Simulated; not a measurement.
The numbers below are computed, except where a source is named.
Ce+, 57 electrons, occupied as [Xe] 4f1 5d2. Level of theory: scalar-relativistic Kohn-Sham, PBE, spin-polarised, spherical densities, finite nucleus; open shells are filled with parallel spins first (spin-orbit coupling, left out, can overturn this in heavy ions); Fermi nuclear charge, rms radius 4.8771 fm (a radial shooting solver on a logarithmic mesh with Libxc functionals).

Local quantities along the radius. ELF = 1/(1 + alpha^2) is the electron localisation function; alpha = (tau - tau_W)/tau_unif compares the Pauli kinetic energy density with that of the uniform gas (summed over spins). tau is taken from the large components.

```
   r/bohr * ELF (the largest magnitude, 0.999, reaches the edge; | marks zero)
  0.00211 |                                                      *
 0.002836 |                                                      *
 0.003813 |                                                      *
 0.005127 |                                                      *
 0.006893 |                                                      *
 0.009268 |                                                      *
  0.01246 |                                                     *
  0.01675 |                                                  *
  0.02252 |                                      *
  0.03028 |                     *
  0.04071 |                  *
  0.05474 |                               *
  0.07359 |                                        *
  0.09894 |                                 *
    0.133 |                  *
   0.1788 |                            *
   0.2405 |                                         *
   0.3233 |                           *
   0.4346 |           *
   0.5844 |                                      *
   0.7857 |                                    *
    1.056 |              *
     1.42 |                           *
    1.909 |                                       *
    2.567 |                       *
    3.451 |       *
     4.64 |  *
    6.239 *
    8.388 *
```

On this mesh the ELF has minima near r = 0.035, 0.13, 0.43, 1.1 bohr, which separate the shells, and maxima near 0.074 (0.75), 0.24 (0.76), 0.68 (0.76), 1.9 (0.72).

Self-consistent cycle (total energy in hartree, residual of the potential): 1: -8859.469586, 3e+00; 2: -8859.727548, 2e+00; 3: -8859.832956, 3e-01; 4: -8859.839036, 2e-02; 5: -8859.840519, 1e-02; 6: -8859.840901, 2e-03; 7: -8859.840879, 9e-04; 8: -8859.840879, 2e-04; 9: -8859.840879, 4e-05; 10: -8859.840879, 3e-05; 11: -8859.840879, 7e-06; 12: -8859.840879, 4e-08; 13: -8859.840879, 2e-08; 14: -8859.840879, 4e-09.

Time and hardware: the run behind this needed 0.23 s of wall time on one thread of Arm Neoverse V2. The host was shared with other jobs, which can slow a run.
